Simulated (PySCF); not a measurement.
# Gas-phase acidity (ΔG): calculation against experiment

Energies: ωB97X-D3(BJ)/ma-def2-TZVP (PySCF, density fitting, integration grid level 2) on PBE0-D3(BJ)/ma-def2-SVP structures. Thermal corrections: PBE0-D3(BJ)/ma-def2-SVP frequencies, unscaled, ideal gas at 298.15 K and 1 bar, quasi-RRHO entropy.

```csv
molecule,computed / kJ/mol,measured / kJ/mol,difference
"methanesulfonic acid, CS(=O)(=O)O (CH4O3S)",1315,1320,-5
"ethanethial, CC=S (C2H4S)",1429,1430,-1
"chloroform, ClC(Cl)Cl (CHCl3)",1487,1464,23
"ethylene glycol, OCCO (C2H6O2)",1504,1510,-6
"thiophene, c1ccsc1 (C4H4S)",1588,1561,27
"allyl fluoride, C=CCF (C3H5F)",1592,1598,-6
"dimethyl ether, COC (C2H6O)",1703,1666,37
```

Measured values: NIST Chemistry WebBook, evaluated or the median of agreeing entries. Evaluated proton affinities, basicities and acidities carry uncertainties of about 8 kJ/mol, some more. Mean signed difference 9.9 kJ/mol, mean absolute 14.7 kJ/mol, over these rows.

thiophene, dimethyl ether: the gap is larger than usual, and may come from another state, site, conformer or species, from the functional or basis, or from an outlying measurement.

Problem. What do calculation and experiment give for bromochloromethane, `ClCBr` (CH2BrCl)?

Solution. Computed 1544 kJ/mol, measured 1528 kJ/mol.

Timing: 8 timed runs behind this (inputs of 5 to 10 atoms) took 73 s to 12 min of wall time each (median 3.2 min), on one thread of various AMD EPYC and Arm Neoverse processors. The hosts were shared with other jobs.
